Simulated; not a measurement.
Reactions of `CC[NH][GaH2]`.

Calculated with an electronic-structure code (gas phase, PBE0-D4/def2-TZVP geometries, no zero-point term in ΔE). CBS: MP2 limit from def2 TZ/QZ plus the TZ coupled-cluster correction, frozen cores. This one scheme is used for every species. Functionals use def2-TZVPP. Triplets are unrestricted, without spin–orbit coupling. Elements past krypton have def2 core potentials. For As, Ga, Se, Sn outer-core shells are correlated without core-valence functions, which leaves a few kJ/mol of doubt a bond. Scalar relativity is left out up to krypton. One conformer a species, not always the lowest.

```json
{"reaction": "`CC[NH][GaH2]` → `[CH2]` (triplet) + `C[NH][GaH2]`", "PBE-D4 (eV)": "4.66", "MP2/CBS(def2) (eV)": "4.75", "PBE0-D4 (eV)": "4.58", "HF/CBS(def2) (eV)": "3.08", "CCSD(T)/CBS(def2) (eV)": "4.61"}
{"reaction": "`CC[NH][GaH2]` + `[CH3][SnH2][AlH2]` → `[CH3][SnH2][GaH2]` + `CC[NH][AlH2]`", "PBE-D4 (eV)": "-0.53", "MP2/CBS(def2) (eV)": "-0.55", "PBE0-D4 (eV)": "-0.55", "HF/CBS(def2) (eV)": "-0.64", "CCSD(T)/CBS(def2) (eV)": "-0.53"}
{"reaction": "`CC[NH][GaH2]` + `P[SiH2]Cl` → `[PH2][GaH2]` + `CCN[SiH2]Cl`", "PBE-D4 (eV)": "-0.36", "MP2/CBS(def2) (eV)": "-0.39", "PBE0-D4 (eV)": "-0.42", "HF/CBS(def2) (eV)": "-0.55", "CCSD(T)/CBS(def2) (eV)": "-0.38"}
{"reaction": "`CC[NH][GaH2]` + `PP` → `P[PH][GaH2]` + `CCN`", "PBE-D4 (eV)": "-0.03", "MP2/CBS(def2) (eV)": "0.04", "PBE0-D4 (eV)": "-0.05", "HF/CBS(def2) (eV)": "0.27", "CCSD(T)/CBS(def2) (eV)": "0.07"}
{"reaction": "`CC[NH][GaH2]` → `C[N](C)[GaH2]`", "PBE-D4 (eV)": "0.32", "MP2/CBS(def2) (eV)": "0.37", "PBE0-D4 (eV)": "0.35", "HF/CBS(def2) (eV)": "0.40", "CCSD(T)/CBS(def2) (eV)": "0.37"}
{"reaction": "`CC[NH][GaH2]` + `[AsH3]` → `[GaH2][AsH2]` + `CCN`", "PBE-D4 (eV)": "-0.09", "MP2/CBS(def2) (eV)": "-0.02", "PBE0-D4 (eV)": "-0.13", "HF/CBS(def2) (eV)": "-0.12", "CCSD(T)/CBS(def2) (eV)": "-0.02"}
{"reaction": "`CC[NH][GaH2]` + H₂ → `C[NH][GaH2]` + CH₄", "PBE-D4 (eV)": "-0.60", "MP2/CBS(def2) (eV)": "-0.57", "PBE0-D4 (eV)": "-0.62", "HF/CBS(def2) (eV)": "-0.80", "CCSD(T)/CBS(def2) (eV)": "-0.60"}
{"reaction": "`CC[NH][GaH2]` + `BN` → `B[NH][GaH2]` + `CCN`", "PBE-D4 (eV)": "0.23", "MP2/CBS(def2) (eV)": "0.18", "PBE0-D4 (eV)": "0.19", "HF/CBS(def2) (eV)": "0.05", "CCSD(T)/CBS(def2) (eV)": "0.18"}
{"reaction": "`CC[NH][GaH2]` + `[AlH2][SeH]` → `C[CH2][AlH][SeH]` + `[NH2][GaH2]`", "PBE-D4 (eV)": "-0.62", "MP2/CBS(def2) (eV)": "-0.69", "PBE0-D4 (eV)": "-0.63", "HF/CBS(def2) (eV)": "-0.53", "CCSD(T)/CBS(def2) (eV)": "-0.64"}
{"reaction": "`CC[NH][GaH2]` + `OBO` → `CB(O)O` + `C[NH][GaH2]`", "PBE-D4 (eV)": "-0.28", "MP2/CBS(def2) (eV)": "-0.25", "PBE0-D4 (eV)": "-0.28", "HF/CBS(def2) (eV)": "-0.26", "CCSD(T)/CBS(def2) (eV)": "-0.26"}
```

Largest T1 diagnostic: 0.015, for `C[N](C)[GaH2]`.

Wall-clock times of runs on species here (2 to 13 atoms): PBE-D4/def2-TZVPP single point (24 runs), 0.1 to 4.8 s each on 2 to 4 threads; PBE0-D4/def2-TZVPP single point (24 runs), 0.05 to 6 s each on 2 to 4 threads; PBE0-D4/def2-TZVP relaxation (24 runs), 0.15 s to 3.3 min each on 2 to 4 threads; CCSD(T)/def2-TZVPP single point (24 runs), 0.1 s to 10 min each on 2 to 4 threads, plus one NVIDIA H100 GPU for one of the runs; PBE0-D4/def2-TZVP vibrational analysis (23 runs), 0.15 s to 5.7 min each on 2 to 4 threads. They ran on various AMD EPYC, Arm Neoverse and Intel Xeon processors (where recorded). Some hosts and some GPUs were shared, so the times are rough. The program was a development build.
